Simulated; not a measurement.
All-electron atom: Mt I in [Rn] 5f14 6d7 7s2 (a chosen configuration; the ground configuration is not known).

Calculated with a radial shooting solver on a logarithmic mesh with Libxc functionals: Dirac Kohn-Sham, relativistic LDA (MacDonald-Vosko exchange, VWN5 correlation), spin-unpolarised, spherical densities, finite nucleus; open shells fill j = l - 1/2 first; Fermi nuclear charge, rms radius 6.02 fm.

Energy parts (eV):
total: -1191765.26
kinetic: 1640480.25
electron-nucleus: -3248346.77
Hartree: 429973.12
exchange-correlation: -13871.85

Orbitals (lengths in bohr, moments of r in powers of bohr; r(90%) holds 90 % of the orbital's charge):
orbital  occ.  eigenvalue (eV)      <r>       <r^4>  r(90%)      <r^2>  small-component weight
1s1/2       2        -176198.2  0.01041   7.600e-08  0.0197  0.0001570                1.90e-01
2s1/2       2        -35333.78  0.04271   9.297e-06  0.0688   0.002240                4.67e-02
2p1/2       2        -34374.60  0.03345   4.933e-06  0.0583   0.001463                4.71e-02
2p3/2       4        -25258.75  0.04621  0.00001346  0.0753   0.002609                3.64e-02
3s1/2       2        -9395.698   0.1126   0.0003323   0.168    0.01471                1.64e-02
3p1/2       2        -8934.113   0.1044   0.0002699   0.160    0.01289                1.64e-02
3p3/2       4        -6740.393   0.1271   0.0005565   0.191    0.01884                1.32e-02
3d3/2       4        -6021.515   0.1084   0.0003358   0.169    0.01381                1.32e-02
3d5/2       6        -5630.321   0.1147   0.0004053   0.177    0.01533                1.25e-02
4s1/2       2        -2634.919   0.2417    0.006276   0.347    0.06622                6.34e-03
4p1/2       2        -2411.549   0.2374    0.006079   0.345    0.06442                6.26e-03
4p3/2       4        -1792.808   0.2794     0.01138   0.403    0.08875                5.01e-03
4d3/2       4        -1444.814   0.2709     0.01087   0.400    0.08453                4.80e-03
4d5/2       6        -1341.172   0.2823     0.01268   0.416    0.09156                4.53e-03
4f5/2       6        -880.9647   0.2617     0.01062   0.399    0.07917                4.19e-03
4f7/2       8        -850.6854   0.2671     0.01142   0.406    0.08228                4.08e-03
5s1/2       2        -659.1706   0.4807     0.09309   0.677     0.2587                2.36e-03
5p1/2       2        -560.9250   0.4897      0.1028   0.695     0.2698                2.26e-03
5p3/2       4        -386.9852   0.5742      0.1937   0.814     0.3703                1.75e-03
5d3/2       4        -243.8615   0.6115      0.2652   0.883     0.4241                1.52e-03
5d5/2       6        -218.6850   0.6379      0.3143   0.921     0.4614                1.41e-03
6s1/2       2        -110.0593    1.006       1.803    1.42      1.129                6.56e-04
6p1/2       2         -76.4682    1.085       2.529    1.55      1.319                5.63e-04
5f5/2       6         -51.9671   0.7679      0.8335    1.17     0.6912                9.70e-04
5f7/2       8         -47.0473   0.7876      0.9319    1.20     0.7279                9.28e-04
6p3/2       4         -43.4441    1.332       5.925    1.92      1.996                3.76e-04
7s1/2       2          -8.1448    2.716       111.4    4.00      8.378                8.46e-05
6d3/2       4          -7.3288    1.896       33.82    2.93      4.242                1.85e-04
6d5/2       3          -5.1404    2.084       53.08    3.26      5.183                1.54e-04
7p1/2       0          -2.6077    3.624       420.3    5.55      15.32                4.42e-05
7p3/2       0          -0.8454    5.144        1967    8.06      31.53                2.03e-05

The highest occupied level is 6d5/2 at -5.140 eV. The electron density at the nucleus is 2.615e+07 e/bohr^3. Summed over all electrons, <r^2> = 82.06 bohr^2, which gives a Langevin (diamagnetic) susceptibility term of -65 x 10^-6 cm^3/mol.

The calculation behind this took 0.21 s of wall time on one thread (processor not recorded).
